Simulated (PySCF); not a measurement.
Si2GeH7ClO3

The system: Si2GeH7ClO3, a molecule drawn to mimic a surface site (built as: Si site whose three back bonds go to OSiH3, OGeH3, OH; end group Cl); neutral, singlet. The structure, one conformer, was relaxed in the gas phase by PBE0-D3(BJ)/def2-SVP. No frequency run checks that it is a minimum.

SMILES: O[Si](Cl)(O[SiH3])[O][GeH3]

```xyz
14

Si    0.203    0.077   -0.946
O    -1.300    0.687   -0.731
Si   -2.608    0.501    0.287
O     1.202    0.461    0.272
Ge    2.385   -0.446    1.264
O     0.822    0.627   -2.358
Cl    0.020   -1.990   -0.998
H    -3.625   -0.370   -0.367
H    -3.190    1.847    0.543
H    -2.176   -0.116    1.576
H     1.598   -1.332    2.241
H     3.269   -1.284    0.328
H     3.187    0.636    1.996
H     0.209    0.684   -3.096
```
(Å; atoms numbered from 1)

Shieldings: GIAO PBE0/pcSseg-1. Shifts are against computed references at the same level: H TMS (σ 31.27 ppm), Si TMS (σ 352.0 ppm). Core levels by delta-SCF with SCAN, pcX-2 on the ionised atom and pcseg-1 elsewhere, spin-free X2C (2p3/2 is the spin-free 2p value less a third of a first-order spin-orbit splitting); from the vacuum level, for chosen atoms.

Q: Give the NMR and core-level values of the distinct atoms.

A: 
```
      atoms    bonded to  σ (ppm)  δ (ppm)  core level (eV)
        Si1   1 Cl + 3 O    416.3    -64.3     2p3/2 108.84
         O2         2 Si    273.4        -        1s 538.22
        Si3    1 O + 3 H    387.6    -35.6                -
         O4  1 Ge + 1 Si    288.3        -        1s 537.82
        Ge5    1 O + 3 H   1406.3        -                -
         O6   1 Si + 1 H    264.1        -        1s 538.98
        Cl7         1 Si    893.4        -     2p3/2 205.88
  H8 H9 H10         1 Si    26.32     4.95                -
H11 H12 H13         1 Ge    26.07     5.20                -
        H14          1 O    29.10     2.17                -
```

Values are those of this one static structure, with the three H of a rotating XH3 group averaged; atoms that internal rotation interchanges would show their mean in an NMR spectrum.

Q: Which of O2, O4, O6 holds its core electrons tightest, and by how much against the loosest?

A: O6 (bonded to 1 Si + 1 H), by 1.16 eV over O4 (bonded to 1 Ge + 1 Si).

Q: By CAM-B3LYP/def2-SVPD (TDDFT singlets, Tamm-Dancoff triplets, ionisation by delta-SCF), where does absorption start, and what does vertical ionisation take?

A: The lowest singlet lies at 7.51 eV (f 0.002), the strongest of the first 6 at 8.25 eV (f 0.044), the lowest triplet at 7.11 eV; vertical ionisation takes 11.06 eV.

Shieldings and excitations lack spin-orbit coupling, which matters at and next to atoms heavier than Zn.

The 3 runs behind this took 6.2 min in all, one thread each of Intel Xeon 6975P-C on a shared host, launched as `OMP_NUM_THREADS=1 python cluster_run.py task.json out`.
